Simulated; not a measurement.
Consider the redistribution: `C[SiH2][NH][AlH2]` + `B[SiH](C)Cl` → `C[SiH](Cl)[NH][AlH2]` + `B[SiH2]C`.

Gas-phase electronic energies from the program, PBE0-D4/def2-TZVP geometries. CBS: MP2 limit from def2 TZ/QZ plus the TZ coupled-cluster correction, frozen cores. Functionals use def2-TZVPP. One conformer a species, not always the lowest.

`C[SiH2][NH][AlH2]`:

```xyz
12

C     0.968    0.885    1.551
Si    0.649    0.573   -0.263
N    -0.928   -0.071   -0.568
Al   -1.391   -1.639   -1.273
H     1.972    1.293    1.700
H     0.252    1.604    1.958
H     0.886   -0.040    2.127
H     0.847    1.858   -0.996
H     1.618   -0.425   -0.791
H    -1.691    0.547   -0.321
H    -2.937   -1.937   -1.446
H    -0.244   -2.649   -1.677
```

`B[SiH](C)Cl`:

Z-matrix (Å, degrees):
```
Si
C 1 1.861
Cl 1 2.089 2 109.2
B 1 2.000 2 118.1 3 106.8
H 1 1.487 2 109.9 3 -116.7
H 2 1.094 1 110.0 3 -179.4
H 2 1.092 1 110.8 3 -59.7
H 2 1.092 1 110.9 3 61.1
H 4 1.195 1 121.3 2 158.2
H 4 1.196 1 120.1 2 -29.1
```

`C[SiH](Cl)[NH][AlH2]`:

Cartesian coordinates in Å:
```
C 1.164 -1.047 1.368
Si -0.380 -0.398 0.567
Cl -1.630 0.218 2.105
N -0.077 0.882 -0.529
Al -0.794 1.164 -2.142
H 0.927 -1.849 2.070
H 1.850 -1.436 0.611
H 1.673 -0.255 1.922
H -1.121 -1.444 -0.176
H 0.537 1.606 -0.177
H -0.362 2.481 -2.907
H -1.787 0.077 -2.711
```

`B[SiH2]C`:

Z-matrix (Å, degrees):
```
Si
C 1 1.876
B 1 2.010 2 116.0
H 1 1.496 2 109.7 3 -120.9
H 1 1.495 2 109.8 3 122.6
H 2 1.092 1 110.7 3 -60.3
H 2 1.092 1 110.7 3 59.3
H 2 1.092 1 111.2 3 179.5
H 3 1.197 1 119.3 2 177.5
H 3 1.197 1 123.7 2 -3.1
```

```
             level  ΔE (kJ/mol)
            PBE-D4        -14.6
           PBE0-D4        -15.9
           ωB97X-V        -16.1
               PBE        -14.1
SCS-MP2/def2-TZVPP        -14.6
   CCSD/def2-TZVPP        -16.3
     HF/def2-QZVPP        -15.7
    MP2/def2-QZVPP        -14.9
```

Q: What does CCSD(T)/CBS give? (Best estimate.)

A: Computed: -15.7 kJ/mol. The listed levels differ from it by 1.1, -0.2, -0.4, 1.6, 1.1, -0.6, 0.0, 0.8 kJ/mol.

Largest T1 diagnostic among the species: 0.011.

CCSD(T)/CBS has its own doubt, a few kJ/mol and more with outer-core shells, so smaller differences from it don't rank the levels.

Wall-clock times of runs on species here (10 to 12 atoms): PBE-D4/def2-TZVPP single point (4 runs), 2.3 to 3.9 s each on 2 to 4 threads; PBE0-D4/def2-TZVPP single point (4 runs), 2.1 to 5.5 s each on 2 to 4 threads; wB97X-V/def2-TZVPP single point (4 runs), 6.5 to 13 s each on 2 to 4 threads; PBE0-D4/def2-TZVP relaxation (4 runs), 13 to 86 s each on 2 to 4 threads; CCSD(T)/def2-TZVPP single point (4 runs), 36 s to 4.4 min each on 2 to 4 threads; PBE0-D4/def2-TZVP vibrational analysis (2 runs), 82 s to 2.7 min each on 2 threads. They ran on Arm Neoverse V1 or Arm Neoverse V2. The hosts were shared with other jobs. The program was a development build.
